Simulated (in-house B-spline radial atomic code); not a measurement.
**Ra IV (Ra3+): [Ne] 3s1 3p6 3d10 4s2 4p6 4d10 4f14 5s2 5p6 5d10 6s2 6p6 (with a hole in an inner shell)**

Computed with a radial B-spline atomic code at the basis-set limit: Dirac-Kohn-Sham B3LYP, spherical fractional occupations, Fermi nucleus of rms radius 5.7211 fm.

Effective charges: Z_r = [3n² - l(l+1)]/(2<r>) from the radius, Z_e = n√(-2ε) from the energy, and Slater's rules. Values are occupation-weighted means over j. An effective charge above Z reflects the relativistic contraction of the inner shells.

| shell | electrons | ε (eV) | <r> (bohr) | Z_r | Z_e | Slater |
| --- | --- | --- | --- | --- | --- | --- |
| 1s | 2 | -104210 | 0.01457 | 102.97 | 87.52 | 87.70 |
| 2s | 2 | -19268 | 0.06044 | 99.28 | 75.26 | 83.85 |
| 2p | 6 | -16516 | 0.05564 | 89.86 | 69.68 | 83.85 |
| 3s | 1 | -4845.7 | 0.1568 | 86.08 | 56.62 | 77.10 |
| 3p | 6 | -4067.2 | 0.1591 | 78.55 | 51.87 | 77.10 |
| 3d | 10 | -3229.6 | 0.1456 | 72.11 | 46.22 | 67.85 |
| 4s | 2 | -1235.4 | 0.3414 | 70.30 | 38.12 | 61.10 |
| 4p | 6 | -970.56 | 0.3634 | 63.30 | 33.78 | 61.10 |
| 4d | 10 | -656.78 | 0.3793 | 55.36 | 27.79 | 49.85 |
| 4f | 14 | -333.48 | 0.3783 | 47.58 | 19.80 | 38.45 |
| 5s | 2 | -285.4 | 0.7227 | 51.89 | 22.90 | 31.35 |
| 5p | 6 | -203.19 | 0.8069 | 45.24 | 19.32 | 31.35 |
| 5d | 10 | -104.49 | 0.964 | 35.79 | 13.86 | 17.85 |
| 6s | 2 | -63.32 | 1.61 | 33.54 | 12.94 | 11.25 |
| 6p | 6 | -42.761 | 1.927 | 27.51 | 10.64 | 11.25 |

The least bound orbital is 6p3/2 at -40.44 eV, and it is also the most diffuse (<r> = 1.994 bohr). The part-filled 3s shell lies below the filled 6p shell in orbital energy.

Spin-orbit splittings of the orbital energies (j = l + 1/2 above j = l - 1/2 when positive): 2p 3081 eV, 3p 707.4 eV, 3d 147 eV, 4p 182.9 eV, 4d 34.38 eV, 4f 8.866 eV, 5p 41.23 eV, 5d 6.095 eV, 6p 6.949 eV.

For the 1s electron the small component carries 11.5 % of the norm, the zero-frequency Breit interaction raises the level by 435.4 eV, self-energy by 293.2 eV, and vacuum polarisation lowers it by 68.62 eV.

Caution: exact exchange at fractional occupations of open shells leaves self-interaction of up to several eV.

Timing: the run behind this took 1.2 s of wall time on one thread (processor not recorded).
